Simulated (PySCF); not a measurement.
**Computed properties of C4H11NSi, SMILES N[Si@H](/C=C/C)C**

C4H11NSi, SMILES C/C=C/[Si@H](C)N. Coordinates come from a B3LYP-D3(BJ)/def2-SVP optimisation. The structure was generated by enumeration; whether it is a known compound was not checked. Other conformers were not sampled. All values are computed for the isolated molecule unless a solvent is named; none is compared with measurement here.

**Structure.** All 45 harmonic modes at B3LYP-D3(BJ)/def2-SVP (PySCF) are real, so it is a minimum. With heavy atoms numbered as in [CH3:1]/[CH:2]=[CH:3]/[Si@H:4]([CH3:5])[NH2:6], the shortest bond between them is C2–C3 at 1.343 Å and the longest Si4–C5 at 1.882 Å.

**Vibrations.** The strongest infrared lines (harmonic, unscaled, degenerate partners summed) lie at 891 cm⁻¹ (198 km/mol, H 78 %, C 11 %, Si 9 %), 2196 cm⁻¹ (174 km/mol, H 97 %), 916 cm⁻¹ (144 km/mol, H 68 %, Si 19 %, N 9 %). The softest mode is at 69 cm⁻¹ and the zero-point energy is 88.7 kcal/mol.

**Electronic structure.** M06-2X/def2-TZVP (PySCF) places the frontier levels at -8.42 and 0.89 eV, a gap of 9.31 eV, and gives a dipole moment of 1.52 D and a mean polarisability of 83.0 bohr³. PBE/def2-TZVP (PySCF) at the same geometry gives -5.73 and -0.95 eV, so its gap is 4.53 eV narrower. An orbital gap is neither the optical nor the fundamental gap.

**Excitations.** TDA-PBE0/def2-SVPD (PySCF) has S1 at 5.92 eV (209 nm, f = 0.003, weak); the most intense of the 6 singlets computed lies at 7.09 eV (f = 0.58). T1 (TDA) is at 4.15 eV, 1.77 eV under S1. TDA-PBE/def2-SVPD (PySCF) puts S1 at 4.84 eV. No vertical singlet excitation falls in the visible range (under 3.1 eV).

**NMR.** GIAO shifts at PBE0/pcSseg-1 (PySCF) (non-relativistic, atoms alike by connectivity averaged): ¹³C from 0.9 to 154.9 ppm against TMS; ¹H from 0.3 to 6.5 ppm against TMS; ²⁹Si at -18.3 ppm against TMS.

**Solvation.** SMD-ωB97X/6-31G* (PySCF) gives -0.2 kcal/mol in water, -4.6 kcal/mol in 2-propanol, -3.1 kcal/mol in dimethylsulfoxide (1 M in both phases, gas-phase geometry); of these solvents 2-propanol holds the molecule best.
